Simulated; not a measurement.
An input meant for LaCp2F(THF) (C₁₄H₁₈FLaO) (charge 0, singlet).

```yaml
crystal:
  periodic: [false, false, false]
  atoms:
    - {symbol: La, position_ang: [-0.308485, 1.231367, 0.334340]}
    - {symbol: C, position_ang: [-2.358530, 1.534696, 2.268337]}
    - {symbol: C, position_ang: [-1.164598, 1.918169, 2.955073]}
    - {symbol: C, position_ang: [-0.378729, 0.750347, 3.156565]}
    - {symbol: C, position_ang: [-1.089114, -0.359244, 2.601851]}
    - {symbol: C, position_ang: [-2.315720, 0.123925, 2.063655]}
    - {symbol: H, position_ang: [-3.188827, 2.200451, 1.994154]}
    - {symbol: H, position_ang: [-0.900866, 2.934825, 3.278064]}
    - {symbol: H, position_ang: [0.594936, 0.709216, 3.663805]}
    - {symbol: H, position_ang: [-0.767554, -1.409812, 2.633792]}
    - {symbol: H, position_ang: [-3.097426, -0.480860, 1.584159]}
    - {symbol: C, position_ang: [-1.641567, 2.312000, -1.921440]}
    - {symbol: C, position_ang: [-2.530581, 1.303201, -1.438739]}
    - {symbol: C, position_ang: [-1.941734, 0.033952, -1.707440]}
    - {symbol: C, position_ang: [-0.690173, 0.259900, -2.358056]}
    - {symbol: C, position_ang: [-0.507358, 1.666297, -2.495573]}
    - {symbol: H, position_ang: [-1.814963, 3.397298, -1.888749]}
    - {symbol: H, position_ang: [-3.507695, 1.473564, -0.966509]}
    - {symbol: H, position_ang: [-2.393565, -0.944196, -1.488494]}
    - {symbol: H, position_ang: [-0.009258, -0.516878, -2.734985]}
    - {symbol: H, position_ang: [0.350997, 2.167883, -2.962934]}
    - {symbol: F, position_ang: [1.387233, 2.619294, 0.377670]}
    - {symbol: O, position_ang: [1.338830, -0.724115, 0.118211]}
    - {symbol: C, position_ang: [2.632796, -0.479044, -0.509393]}
    - {symbol: C, position_ang: [3.229901, -1.867246, -0.720216]}
    - {symbol: C, position_ang: [1.977356, -2.717304, -0.985693]}
    - {symbol: C, position_ang: [0.974216, -2.123872, 0.001916]}
    - {symbol: H, position_ang: [3.217503, 0.183550, 0.158173]}
    - {symbol: H, position_ang: [2.464494, 0.052729, -1.473190]}
    - {symbol: H, position_ang: [3.960237, -1.889058, -1.552294]}
    - {symbol: H, position_ang: [3.748576, -2.212938, 0.198980]}
    - {symbol: H, position_ang: [1.625177, -2.573247, -2.029129]}
    - {symbol: H, position_ang: [2.135901, -3.801566, -0.825938]}
    - {symbol: H, position_ang: [-0.080413, -2.182721, -0.338795]}
    - {symbol: H, position_ang: [1.048991, -2.590573, 1.008843]}
basis:
  gaussian: {orbitals: def2-SVPD, fitting: {mean_field: def2-universal-jkfit}}
total_charge: 1
magnetization: {spin_polarized: true, initial_magnetization: 2}
hamiltonian: {xc: {name: PBE-QIDH}}
output: {forces: true}
```

```sh
$ dft run in.yaml --threads 2 --pin off --events-out ev --progress --plain --max-ram 32768MiB --backend cuda --devices 0, --max-vram 18GiB
```

Output, abridged:

```
Error: a molecule whose nuclei and cores have a total charge of 130 cannot have a net charge of 1 together with 2 unpaired electrons
```

In this input the number of unpaired electrons doesn't fit the electron count. The program refused the input.

Timing: the calculation behind this (35 atoms in its input) lasted 0.15 s of wall time on one NVIDIA H100 GPU, with 2 threads of AMD EPYC 7R13. The host and GPU were shared, so the time is rough. The program was a development build.
